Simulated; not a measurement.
The numbers below are computed, except where a source is named.
Valence configurations of Fm IV (all share [Rn]). Code: a radial shooting solver on a logarithmic mesh with Libxc functionals. Model: Dirac Kohn-Sham, BLYP, spin-unpolarised, spherical densities, point nucleus; open shells are shared between the two j in proportion to 2j + 1. Energies are relative to 5f11; eigenvalues in eV.

[
 {"valence": "5f11", "E (eV)": "0.000", "e(5f5/2)": "-35.469", "e(5f7/2)": "-33.385", "e(6d3/2)": "-", "e(6d5/2)": "-", "e(7p1/2)": "-"},
 {"valence": "5f10 7s1", "E (eV)": "11.826", "e(5f5/2)": "-42.291", "e(5f7/2)": "-40.098", "e(6d3/2)": "-", "e(6d5/2)": "-", "e(7p1/2)": "-"},
 {"valence": "5f10 7p1", "E (eV)": "19.465", "e(5f5/2)": "-43.791", "e(5f7/2)": "-41.595", "e(6d3/2)": "-", "e(6d5/2)": "-", "e(7p1/2)": "-21.811"},
 {"valence": "5f9 7s2", "E (eV)": "28.768", "e(5f5/2)": "-49.494", "e(5f7/2)": "-47.193", "e(6d3/2)": "-", "e(6d5/2)": "-", "e(7p1/2)": "-"},
 {"valence": "5f10.5 6d0.5", "E (eV)": "5.741", "e(5f5/2)": "-37.883", "e(5f7/2)": "-35.748", "e(6d3/2)": "-25.091", "e(6d5/2)": "-23.919", "e(7p1/2)": "-"},
 {"valence": "5f9 7p2", "E (eV)": "45.406", "e(5f5/2)": "-52.431", "e(5f7/2)": "-50.123", "e(6d3/2)": "-", "e(6d5/2)": "-", "e(7p1/2)": "-23.924"},
 {"valence": "5f8.5 7s2 7p0.5", "E (eV)": "43.529", "e(5f5/2)": "-53.953", "e(5f7/2)": "-51.595", "e(6d3/2)": "-", "e(6d5/2)": "-", "e(7p1/2)": "-23.487"},
 {"valence": "5f10.5 7p0.5", "E (eV)": "8.959", "e(5f5/2)": "-39.580", "e(5f7/2)": "-37.440", "e(6d3/2)": "-", "e(6d5/2)": "-", "e(7p1/2)": "-20.699"},
 {"valence": "5f9.5 7s0.5 7p1", "E (eV)": "27.566", "e(5f5/2)": "-47.343", "e(5f7/2)": "-45.093", "e(6d3/2)": "-", "e(6d5/2)": "-", "e(7p1/2)": "-22.503"},
 {"valence": "5f9 6d1 7p1", "E (eV)": "36.057", "e(5f5/2)": "-48.864", "e(5f7/2)": "-46.568", "e(6d3/2)": "-30.138", "e(6d5/2)": "-28.644", "e(7p1/2)": "-22.472"}
]

NIST lists [Rn] 5f11 as the ground configuration; this level of theory agrees among the configurations tried. The energies are those of spherical spin-averaged densities, not of single terms.

Cost: 10 timed runs behind this took 0.29 to 0.32 s of wall time each (median 0.31 s), on one thread (processor not recorded).
